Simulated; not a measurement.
Reactions of H₆O₅Si₂ (`O[SiH2]O[Si](O)(O)O`).

Gas-phase electronic energies from the program, PBE0-D4/def2-TZVP geometries. CBS: MP2 limit from def2 TZ/QZ plus the TZ coupled-cluster correction, frozen cores. This one scheme is used for every species. Functionals use def2-TZVPP. Open shells (•) are unrestricted, without spin–orbit coupling. For Se outer-core shells are correlated without core-valence functions, which leaves a few kJ/mol of doubt a bond. Scalar relativity is left out up to krypton. One conformer a species, not always the lowest.

```json
{"reaction": "`O[SiH2]O[Si](O)(O)O` → `[O][SiH2]O`• + `O[Si](O)O`•", "HF/CBS(def2) (eV)": "5.15", "ωB97M-V (eV)": "6.45"}
{"reaction": "`O[SiH2]O[Si](O)(O)O` + `BO` → `BO[Si](O)(O)O` + `O[SiH2]O`", "HF/CBS(def2) (eV)": "0.32", "ωB97M-V (eV)": "0.38"}
{"reaction": "`O[SiH2]O[Si](O)(O)O` + H₂Se → `O[Si](O)(O)[SeH]` + `O[SiH2]O`", "HF/CBS(def2) (eV)": "1.03", "ωB97M-V (eV)": "0.82"}
{"reaction": "`O[SiH2]O[Si](O)(O)O` + H₂ → `O[SiH2]O[SiH](O)O` + H₂O", "HF/CBS(def2) (eV)": "1.03", "ωB97M-V (eV)": "1.08"}
{"reaction": "`O[SiH2]O[Si](O)(O)O` + dimethylamine → `CN(C)[Si](O)(O)O` + `O[SiH2]O`", "HF/CBS(def2) (eV)": "0.99", "ωB97M-V (eV)": "0.76"}
{"reaction": "`O[SiH2]O[Si](O)(O)O` + H–F → `O[Si](O)(O)O[SiH2]F` + H₂O", "HF/CBS(def2) (eV)": "-0.53", "ωB97M-V (eV)": "-0.38"}
{"reaction": "`O[SiH2]O[Si](O)(O)O` + `C[SiH](O)F` → `C[SiH](F)O[SiH2]O` + orthosilicic acid", "HF/CBS(def2) (eV)": "-0.03", "ωB97M-V (eV)": "0.02"}
{"reaction": "`O[SiH2]O[Si](O)(O)O` + `O[SiH](Cl)Cl` → `O[SiH2]O[SiH](Cl)Cl` + orthosilicic acid", "HF/CBS(def2) (eV)": "0.01", "ωB97M-V (eV)": "0.06"}
```

(1) Give the CCSD(T)/CBS values in the same order. (Estimate.)

Largest T1 diagnostic: 0.019, for `[O][SiH2]O`•.

## Answers

(1) The program gave: 6.54, 0.37, 0.80, 1.04, 0.77, -0.39, 0.01, 0.04 eV.

Wall times of runs on species here (2 to 16 atoms): PBE0-D4/def2-TZVPP single point (20 runs), 0.05 to 20 s each on 2 to 4 threads, plus one NVIDIA H100 GPU for 6 of the runs; PBE0-D4/def2-TZVP vibrational analysis (14 runs), 0.15 s to 4.1 min each on 2 to 4 threads, plus one NVIDIA H100 GPU for one of the runs. They ran on AMD EPYC 7R13 or Arm Neoverse V1 (where recorded). Some hosts and some GPUs were shared with other jobs. The program was a development build.
